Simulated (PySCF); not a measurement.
Point-charge models of W(NMe3)(CO)5, `C[N](C)(C)->[W](<-[C-]#[O+])(<-[C-]#[O+])(<-[C-]#[O+])(<-[C-]#[O+])<-[C-]#[O+]` against its computed dipole.

Coordinates (PBE0-D3(BJ)/def2-SVP, Å) and charges (e) from the PBE0/pcSseg-1 (def2-TZVP on W) density (PySCF):

```
atom       x       y       z  Mulliken  ESP-fitted
  W1  -0.026   0.013  -1.353   -0.2909     -1.5953
  N2   0.003  -0.005   1.048   -0.7415     +0.4802
  C3   0.320   1.332   1.566   -0.0978     -0.4969
  C4  -1.305  -0.420   1.572   -0.0987     -0.4855
  C5   1.020  -0.947   1.533   -0.1128     -0.4527
  H6   0.367   1.324   2.672   +0.1198     +0.1392
  H7  -0.450   2.047   1.251   +0.1503     +0.1830
  H8   1.289   1.664   1.171   +0.1458     +0.1814
  H9  -2.076   0.297   1.261   +0.1505     +0.1804
 H10  -1.567  -1.410   1.176   +0.1460     +0.1777
 H11  -1.288  -0.468   2.677   +0.1197     +0.1367
 H12   0.802  -1.959   1.168   +0.1526     +0.1680
 H13   2.012  -0.653   1.167   +0.1529     +0.1679
 H14   1.040  -0.964   2.639   +0.1186     +0.1319
 C15  -0.010  -0.016  -3.342   +0.2883     +0.4778
 O16   0.004  -0.037  -4.494   -0.2693     -0.3112
 C17   2.029   0.083  -1.398   +0.2525     +0.5108
 O18   3.174   0.130  -1.471   -0.2362     -0.2826
 C19  -2.081  -0.021  -1.449   +0.2509     +0.5172
 O20  -3.223  -0.031  -1.558   -0.2339     -0.2860
 C21  -0.088   2.066  -1.465   +0.2510     +0.5146
 O22  -0.131   3.207  -1.583   -0.2338     -0.2848
 C23   0.007  -2.044  -1.381   +0.2523     +0.5108
 O24   0.020  -3.190  -1.445   -0.2362     -0.2827
```

Question: What dipole does each set of charges give (1 e·Å = 4.803 D), and what does the density give?

Answer: The full density gives (0.04, -0.01, 6.60) D, 6.60 D in size; dipole vectors point from the negative to the positive end.

```
    scheme    μx     μy    μz  size (D)  share of the full size (%)  angle to the full dipole (°)
  Mulliken  0.03   0.00  6.74      6.74                         102                             0
ESP-fitted  0.04  -0.01  6.64      6.64                         101                             0
```

Question: Which set comes closest?

Answer: Length of the difference vector: ESP-fitted 0.04 D, Mulliken 0.14 D. Closest: ESP-fitted. ESP charges are fitted to the potential around the molecule, whose slowest-falling term is the dipole's. The schemes that divide the density aren't constrained to reproduce the dipole.

Question: With the origin at the mean of the coordinates, (-0.007, 0.000, -0.002) Å, which are the largest single terms, by size, of the Mulliken dipole along the direction of the full one?

Answer: O16 +5.81, C15 -4.63, N2 -3.74, W1 +1.89, O22 +1.78 D; all 24 atoms together +6.74 D. The single terms depend on the origin, their sum doesn't.

Question: Give the size of the full dipole in other units.

Answer: 6.60 D = 2.596 au = 1.374 e·Å = 22.01 × 10⁻³⁰ C·m.

Isolated species at its PBE0-D3(BJ)/def2-SVP geometry, gas phase. Atoms past krypton carry effective core potentials; spin–orbit coupling is left out.

The run behind these numbers computed NMR shieldings as well. Time: 2.4 min wall, 5.2 min CPU (grids of density and orbitals included); peak memory 3.0 GiB. Hardware: 2 threads, Intel Xeon Platinum 8259CL at 2.50 GHz (x86_64), on a shared host.
